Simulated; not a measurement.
Species: the radon ion Rn11+. Configuration: [Xe] 4f14 5d7 (the NIST ground configuration). Calculated with a radial shooting solver on a logarithmic mesh with Libxc functionals: Dirac Kohn-Sham, relativistic LDA (MacDonald-Vosko exchange, VWN5 correlation), spin-unpolarised, spherical densities, finite nucleus; open shells fill j = l - 1/2 first; Fermi nuclear charge, rms radius 5.6915 fm.

Unscreened Slater integrals over Kohn-Sham orbitals (cm^-1). Large and small components are both included.

| integral | value |
|---|---|
| F0(5d5/2,5d5/2) | 197550 |
| F2(5d5/2,5d5/2) | 105740 |
| F4(5d5/2,5d5/2) | 72276 |
| F0(5d5/2,5d3/2) | 199870 |
| F2(5d5/2,5d3/2) | 106840 |
| G2(5d5/2,5d3/2) | 106610 |
| G4(5d5/2,5d3/2) | 72868 |
| F0(5d5/2,5p3/2) | 210360 |
| F2(5d5/2,5p3/2) | 111090 |
| G1(5d5/2,5p3/2) | 139110 |
| G3(5d5/2,5p3/2) | 87986 |
| F0(5d5/2,5p1/2) | 217330 |
| G3(5d5/2,5p1/2) | 82066 |
| F0(5d3/2,5d3/2) | 202310 |
| F2(5d3/2,5d3/2) | 108150 |
| F0(5d3/2,5p3/2) | 213340 |
| F2(5d3/2,5p3/2) | 113340 |
| G1(5d3/2,5p3/2) | 143210 |
| G3(5d3/2,5p3/2) | 90613 |
| F0(5d3/2,5p1/2) | 220770 |
| G1(5d3/2,5p1/2) | 136400 |
| F0(5p3/2,5p3/2) | 226930 |
| F2(5p3/2,5p3/2) | 122910 |
| F0(5p3/2,5p1/2) | 236410 |
| G2(5p3/2,5p1/2) | 123070 |
| F0(5p1/2,5p1/2) | 247880 |

Cost: the run behind this took 0.17 s of wall time on one thread (processor not recorded).
